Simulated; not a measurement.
# Worked example: the barrier

An elementary step of CH₃BF₂O, singlet (CH₃BF₂O ([CH3][O][B]([F])[F]) → BHF₂ ([F][BH][F]) + CH₂O ([CH2][O]) (still joined by a long B–O bond); bonds formed: B1–H4; bonds broken: C3–H4; bonds weakened to dative contacts: B1–O2). “Start” is the structure reached by relaxing down from the saddle towards the reactants; PBE0-D4/def2-TZVP structures. The saddle:

```
8
angstrom
B -0.6583 0.0123 0.7024
O 0.7282 -1.0009 0.0920
C 0.7689 -0.0920 -0.7522
H -0.6173 0.9269 -0.1518
F -0.2478 0.3878 1.9142
F -1.7069 -0.8008 0.5713
H 1.4550 0.7633 -0.6427
H 0.2780 -0.1968 -1.7332
```

Computed with an electronic-structure code (basis: def2-TZVPP and def2-QZVPP); correlated methods freeze the cores.

Energies in eV:

| quantity | saddle | start |
| --- | --- | --- |
| Hartree–Fock, triple zeta (X = 3) | -9203.95620 | -9207.45921 |
| Hartree–Fock, quadruple zeta (X = 4) | -9204.37696 | -9207.88537 |
| MP2 correlation, X = 3 | -27.25593 | -27.04226 |
| MP2 correlation, X = 4 | -29.55572 | -29.36196 |
| CCSD(T) correlation, X = 3 | -28.65814 | -28.39477 |

Question: Work out the barrier at the basis limit: extrapolate Hartree–Fock as E(X) = E∞ + A exp(−7.88 √X) and the MP2 correlation as E(X) = E∞ + B X^−2.97 (the exponents that Neese and Valeev fitted for def2-TZVPP and QZVPP), then add CCSD(T) − MP2 in triple zeta.

Answer: Each step is linear, so take the differences first (saddle − start): Hartree–Fock 3.50301 (X = 3) and 3.50841 (X = 4); MP2 correlation -0.21367 and -0.19376; CCSD(T) correlation -0.26337.
Two points give E∞ = E(4) + w [E(4) − E(3)], with w = 1/(exp(7.88 (2 − √3)) − 1) = 0.1377 for Hartree–Fock and w = 1/((4/3)^2.97 − 1) = 0.7407 for the correlation.
Hartree–Fock: 3.50841 + 0.1377 × 0.00540 = 3.5092 eV.
MP2 correlation: -0.19376 + 0.7407 × 0.01991 = -0.1790 eV.
CCSD(T) − MP2: -0.26337 − (-0.21367) = -0.0497 eV.
Sum: 3.5092 + (-0.1790) + (-0.0497) = 3.2805 eV, or 75.65 kcal/mol. Plain CCSD(T) in triple zeta gives 3.2396 eV, so the larger basis shifts the result by 0.0409 eV.

The T1 diagnostic stays at or below 0.016.

Labels in which every atom is bracketed show which atoms are joined, not bond orders.

For scale, one of the runs: CCSD(T)/def2-TZVPP, 197 basis functions (an equivalent command: `dft run in.yaml --threads 4`). Hardware: 4 CPU threads, shared host. Wall time 61 s; peak host memory 2.6 GiB.
